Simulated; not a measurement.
One change: `SS[SiH]1CO1` becomes `[TeH][SiH]1CO1`.

PBE0-D4/def2-TZVP geometries, multiplicity 1. Each molecule was computed in one conformer, which needn't be the lowest.

Elements past krypton have def2 core potentials.

| property | `SS[SiH]1CO1` |
| --- | --- |
| LUMO energy (ωB97M-V/def2-TZVPP) / eV | 0.58 |
| size of the dipole moment (PBE/def2-TZVPP) / D | 0.58 |
| HOMO energy (PBE/def2-TZVPP) / eV | -6.14 |
| HOMO–LUMO gap (B3LYP/def2-TZVPP) / eV | 5.42 |
| HOMO–LUMO gap (PBE0/def2-TZVPP) / eV | 5.87 |
| HOMO–LUMO gap (PBE/def2-TZVPP) / eV | 3.68 |

**Question.** What does the change do to each property? (Estimate.)

**Answer.** The program gave:
| property | `[TeH][SiH]1CO1` | shift |
| --- | --- | --- |
| LUMO energy (ωB97M-V/def2-TZVPP) / eV | 0.81 | 0.23 |
| size of the dipole moment (PBE/def2-TZVPP) / D | 1.50 | 0.92 |
| HOMO energy (PBE/def2-TZVPP) / eV | -5.73 | 0.41 |
| HOMO–LUMO gap (B3LYP/def2-TZVPP) / eV | 5.34 | -0.08 |
| HOMO–LUMO gap (PBE0/def2-TZVPP) / eV | 5.78 | -0.09 |
| HOMO–LUMO gap (PBE/def2-TZVPP) / eV | 3.91 | 0.23 |

With PBE0 the HOMO rises by 0.55 eV and the LUMO rises by 0.47 eV, so the gap narrows by about 0.08 eV. PBE moves the HOMO by 0.41 eV and ωB97M-V by 0.63 eV. Dipoles are sizes alone; their direction can turn.

B3LYP here is the variant with VWN-RPA as its local correlation; programs differ in this.

Spin–orbit coupling is left out; it splits and shifts lone-pair levels of the heavy atoms by tenths of an eV.

Positive LUMOs are unbound, so they and the gaps depend on the basis.

Wall times of runs on species here (8 to 9 atoms): PBE0-D4/def2-TZVPP single point (2 runs), 3.4 to 4.3 s each; B97M-V/def2-TZVPP single point, 12 s; wB97M-V/def2-TZVPP single point (2 runs), 11 to 15 s each; PBE0-D4/def2-TZVP relaxation (2 runs), 30 to 49 s each; PBE0-D4/def2-TZVP vibrational analysis, 2.8 min. They ran on 4 threads of Arm Neoverse V1 (where recorded). Some hosts were shared, so the times are rough. The program was a development build.
